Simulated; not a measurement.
Species: Rb, charge 0, multiplicity 2.

Wanted: electron affinity (to the singlet state of charge -1; a negative value means that the extra electron is unbound and the number depends on the basis; each state is the SCF solution reached for its spin; for the singlet the Hartree-Fock reference is unstable and T1 is 0.030), in eV. Conventions: valence correlation only, UHF/UKS for unpaired electrons, spin-orbit terms neglected. Frozen are the shells of the preceding noble gas and the d and f shells that filled before the atom's block. The outer core of K, Ca and their heavier congeners is not correlated, a term that matters for these elements. Elements after Kr use the def2 effective core potentials (scalar-relativistic). Anions need diffuse functions: plain sets have none, and the def2-D sets add few, on some elements no p functions. CBS marks a two-point X^-3 extrapolation of the correlation energy; Hartree-Fock from the larger set. The bracket is a focal-point correction in the basis named.

| level | program | electron affinity (eV) |
|---|---|---|
| PBE/def2-TZVPD | unnamed code | 0.48 |
| B3LYP/def2-TZVPD | unnamed code | 0.47 |
| PBE0/def2-TZVPD | unnamed code | 0.45 |
| wB97X-V/def2-TZVPD | unnamed code | 0.35 |
| wB97X/def2-TZVPD | unnamed code | 0.57 |
| RI-MP2/def2-TZVPPD | unnamed code | 0.20 |
| RI-MP2/CBS(def2-TZVPPD,def2-QZVPPD) | unnamed code | 0.25 |
| CCSD/def2-SVPD | unnamed code | 0.41 |
| RI-MP2/CBS(def2-TZVPPD,def2-QZVPPD)+[CCSD(T)-MP2]/def2-QZVPPD | unnamed code | 0.45 |

The program is an electronic-structure code.
